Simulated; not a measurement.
Reactions of CH7BOSi, SMILES `B[SiH2]OC`.

Program: an electronic-structure code. Geometries: PBE0-D4/def2-TZVP. ΔE: electronic, gas phase. CBS: MP2 limit from def2 TZ/QZ plus the TZ coupled-cluster correction, frozen cores. This one scheme is used for every species. Functionals use def2-TZVPP. For Se outer-core shells are correlated without core-valence functions, which leaves a few kJ/mol of doubt a bond. Scalar relativity is left out up to krypton. One conformer a species, not always the lowest.

```csv
reaction,r2SCAN-D4 (kJ/mol),ωB97M-V (kJ/mol),B2PLYP (kJ/mol),HF/CBS(def2) (kJ/mol),CCSD(T)/CBS(def2) (kJ/mol)
`B[SiH2]OC` + `O[SiH2]S` → `CO[SiH2]S[SiH2]O` + BH₃,-102,-106,-97,-89,-104
`B[SiH2]OC` + `C=CS` → `BSC=C` + `CO[SiH3]`,-136,-134,-137,-125,-133
`B[SiH2]OC` + `F[CH]([SiH3])[ZnH]` → `B[CH]([SiH3])[ZnH]` + `CO[SiH2]F`,-366,-368,-368,-369,-376
`B[SiH2]OC` + `C=C=CCF` → `B[SiH2]CF` + `C=C=COC`,139,143,147,167,148
`B[SiH2]OC` + `C#CB[SiH2]C` → `B[SiH2]B[SiH2]C` + `C#COC`,222,230,237,253,233
`B[SiH2]OC` + ethanol → `CCO[SiH2]OC` + BH₃,-129,-137,-137,-151,-135
`B[SiH2]OC` + `[AlH2]/[N]=C\[SeH]` → `CO[SiH2][BH][AlH2]` + `N=C[SeH]`,117,115,125,126,113
`B[SiH2]OC` + `F[SiH2]O[SiH2]Cl` → `B[SiH2]O[SiH2]F` + `CO[SiH2]Cl`,-3,-3,-2,-2,-3
`B[SiH2]OC` + `BNC` → `BN(B)C` + `CO[SiH3]`,-116,-124,-124,-128,-122
`B[SiH2]OC` + `F[SiH](F)S` → `CO[SiH2]S[SiH](F)F` + BH₃,-92,-97,-89,-90,-95
```

Largest T1 diagnostic: 0.015, for `B[SiH2]B[SiH2]C`.

Wall-clock times of runs on species here: PBE0-D4/def2-TZVP vibrational analysis (19 runs), 3.5 s to 3.2 min each. They ran on 2 to 4 threads of various AMD EPYC, Arm Neoverse and Intel Xeon processors (where recorded), plus one NVIDIA H100 GPU for one of the runs. Some shared hosts and GPUs; development build.
